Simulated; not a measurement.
(OMe)2Zr(OSiH2)2O (C2H10O5Si2Zr). The state is a triplet with charge 0. Geometry PBE-D4/def2-SVP, that of the neutral singlet; atoms count from 1.

```xyz
20

Zr    0.030    0.251    0.304
O    -0.183    2.162    0.088
C    -0.338    3.539   -0.071
O     0.396   -0.283    2.128
C     0.656   -0.653    3.447
O     1.397   -0.461   -0.940
Si    1.348   -1.534   -2.225
O    -0.230   -2.071   -2.428
Si   -1.718   -1.814   -1.696
O    -1.525   -0.731   -0.433
H     0.127    3.886   -1.022
H     0.140    4.098    0.766
H    -1.415    3.821   -0.097
H    -0.177   -1.264    3.863
H     1.587   -1.260    3.516
H     0.782    0.241    4.101
H     1.783   -0.843   -3.483
H     2.222   -2.718   -1.934
H    -2.224   -3.125   -1.171
H    -2.660   -1.244   -2.715
```

In the def2 sets Zr takes a core potential; there is no spin–orbit coupling. At PBE0-D4/def2-TZVP a singlet of charge 0 lies 6.21 eV below the triplet at the same geometry.

Q: Estimate the Mulliken populations from the PBE0/def2-TZVP orbitals of the program.

A: 
```json
{"atom": "Zr1", "charge (e)": "1.15", "spin (α − β)": "0.88", "d electrons": "2.03"}
{"atom": "O2", "charge (e)": "-0.43", "spin (α − β)": "0.33", "d electrons": "–"}
{"atom": "C3", "charge (e)": "-0.18", "spin (α − β)": "-0.04", "d electrons": "–"}
{"atom": "O4", "charge (e)": "-0.43", "spin (α − β)": "0.34", "d electrons": "–"}
{"atom": "C5", "charge (e)": "-0.19", "spin (α − β)": "-0.03", "d electrons": "–"}
{"atom": "O6", "charge (e)": "-0.57", "spin (α − β)": "0.07", "d electrons": "–"}
{"atom": "Si7", "charge (e)": "0.46", "spin (α − β)": "0.03", "d electrons": "–"}
{"atom": "O8", "charge (e)": "-0.41", "spin (α − β)": "0.02", "d electrons": "–"}
{"atom": "Si9", "charge (e)": "0.46", "spin (α − β)": "0.03", "d electrons": "–"}
{"atom": "O10", "charge (e)": "-0.57", "spin (α − β)": "0.07", "d electrons": "–"}
{"atom": "H11", "charge (e)": "0.15", "spin (α − β)": "0.04", "d electrons": "–"}
{"atom": "H12", "charge (e)": "0.16", "spin (α − β)": "0.04", "d electrons": "–"}
{"atom": "H13", "charge (e)": "0.13", "spin (α − β)": "0.01", "d electrons": "–"}
{"atom": "H14", "charge (e)": "0.14", "spin (α − β)": "0.02", "d electrons": "–"}
{"atom": "H15", "charge (e)": "0.14", "spin (α − β)": "0.03", "d electrons": "–"}
{"atom": "H16", "charge (e)": "0.16", "spin (α − β)": "0.05", "d electrons": "–"}
{"atom": "H17", "charge (e)": "-0.04", "spin (α − β)": "0.03", "d electrons": "–"}
{"atom": "H18", "charge (e)": "-0.04", "spin (α − β)": "0.03", "d electrons": "–"}
{"atom": "H19", "charge (e)": "-0.04", "spin (α − β)": "0.03", "d electrons": "–"}
{"atom": "H20", "charge (e)": "-0.04", "spin (α − β)": "0.03", "d electrons": "–"}
```
Mulliken values depend strongly on the basis.

Q: Where does the spin sit?

A: Summed by element: Zr 0.88, O 0.82, C -0.07, Si 0.07, H 0.30, of 2 unpaired in all. Largest on single atoms: Zr1 0.88, O4 0.34, O2 0.33.

Q: And the Mayer bond orders between heavy atoms (over 0.3)?

A: Zr1–O2 0.71 (1.94 Å); Zr1–O4 0.71 (1.94 Å); Zr1–O6 0.74 (1.98 Å); Zr1–O10 0.74 (1.98 Å); O2–C3 1.00 (1.39 Å); O4–C5 1.00 (1.39 Å); O6–Si7 1.23 (1.67 Å); Si7–O8 1.12 (1.68 Å); O8–Si9 1.12 (1.68 Å); Si9–O10 1.23 (1.68 Å).
